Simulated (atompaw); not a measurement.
**Pseudopotential generation for iron (Fe): PAW (atompaw), PBE, scalar-relativistic.**

Input for atompaw 4.2.0.5:

```
Fe 26
GGA-PBE scalarrelativistic loggrid 1500 logderivrange -9 5 351
4 4 3 0 0 0
4 0 1.5
4 1 0
3 2 6
0 0 0
c
c
v
v
c
v
v
v
2
1.70 1.45 1.20 1.20
n
n
y
-0.05
n
custom rrkj vanderbiltortho besselshape
3 0 troulliermartins
1.45
1.40
0.95
1.70
1.70
1.70
PWSCFOUT
UPFDX 0.0125d0 UPFXMIN -7.d0 UPFZMESH 26.d0
END
```

Command:

```bash
atompaw < Fe.input > Fe.log
```

Output (summary file):

```
[... start of the log left out ...]
   Valence                  :     -328.34700589578040

 PAW parameters:
       lmax =            2
         rc =    1.7049393042408409
        irc =         1036
   rc_shape =    1.4563244377748168
    rc_vloc =    1.2033541374284615
    rc_core =    1.2033541374284615
   Vloc: Norm-conserving Troullier-Martins with l= 3;e=   0.0000E+00
   Projector type: RRKJ pseudization + Vanderbilt ortho.
   Bessel compensation charge shape zeroed at   1.4563E+00

 Number of basis functions     6
 No.   n  nodes  l      Energy         Cp coeff         Occ
  1    3    2    0   -0.7209227E+01 -0.9393361E+00  0.2000000E+01
  2    4    3    0   -0.6387320E+00 -0.2368942E+01  0.1500000E+01
  3    3    1    1   -0.4712644E+01 -0.1064612E+01  0.6000000E+01
  4    4    2    1   -0.3070159E+00 -0.2483677E+01  0.0000000E+00
  5    3    0    2   -0.8486521E+00 -0.8462396E+01  0.6000000E+01
  6  999    1    2   -0.5000000E-01 -0.6028147E-02  0.0000000E+00

 Eigenvalues of overlap operator (in the basis of projectors):
    1       -1.45158263E-01
    2        2.59640548E-02
    3        1.37731426E-01
    4        2.28373946E+01
    5        6.94364586E+01
    6        8.70208167E+01

The overlap operator has at least one negative eigenvalue!
It might be not positive definite...
Program is stopping.
This probably means that your projectors are too similar
or that your PAW basis is incomplete.
Advice: try to change your input parameters (f.i. : reference energies).
```

The run stopped because the overlap operator built from these waves and projectors is not positive definite.

The run took about 2.6 s on one core of a shared server CPU.
